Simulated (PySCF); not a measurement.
HF5OW (SMILES [OH][W]([F])([F])([F])([F])[F]), singlet, geometry from GFN2-xTB (such geometries of metal compounds can be far from the true shape) (core potentials on W); DF-M06/def2-SVP run with PySCF.

This input is right and runs as meant.

Here is a job for PySCF.
```python
from pyscf import gto, scf, dft

mol = gto.Mole()
mol.atom = '''
    W     0.00634034   -0.01303555    0.00301076
    F    -0.78081071    1.60532460   -0.37077427
    F     1.41436142    0.93232006    0.77031304
    F     0.84277491    0.09380034   -1.65648816
    F    -0.89290696    0.00926971    1.63268256
    F    -1.46449346   -0.82925000   -0.79411864
    O     0.78305903   -1.60994707    0.37184191
    H     1.19601609   -2.45897504    0.56793790
'''
mol.basis = 'def2-svp'
mol.ecp = {'W': 'def2-svp'}
mol.verbose = 5
mol.build()

mf = dft.RKS(mol)
mf.xc = 'm06'
mf = mf.density_fit(auxbasis='def2-universal-jkfit')
mf.kernel()
```

It converges to -641.74642 Eh.

Edit:
```diff
 mol.ecp = {'W': 'def2-svp'}
+mol.max_memory = 4
 mol.build()
```

**Question.** Predict the outcome of the edited job.

**Answer.** max_memory was typed in GB, but PySCF reads MB. The program accepts it and gives the same energy as the correct input, -641.74642 Eh, so here the slip does no harm.

Edit:
```diff
 mf = dft.RKS(mol)
-mf.xc = 'm06'
+mf.xc = 'm60'
 mf = mf.density_fit(auxbasis='def2-universal-jkfit')
```

**Question.** What does the program do after this edit?

**Answer.** The functional is misspelt as m60. The program stops before any SCF cycle: `KeyError: "LibXCFunctional: name 'M60' not found."`.

Edit:
```diff
 mf = mf.density_fit(auxbasis='def2-universal-jkfit')
-mf.kernel()
+mf.kernel
+print('E =', mf.e_tot)
```

**Question.** What happens when this is run?

**Answer.** mf.kernel was named but not called. No SCF is run; the script ends without an error and prints an energy of 0.

Edit:
```diff
 '''
-mol.basis = 'def2-svp'
-mol.ecp = {'W': 'def2-svp'}
+mol.basis = 'dfe2-svp'
 mol.build()
```

**Question.** Predict the outcome of the edited job.

**Answer.** The basis name is misspelt as dfe2-svp. The program stops before any SCF cycle: `pyscf.lib.exceptions.BasisNotFoundError: dfe2-svp`.
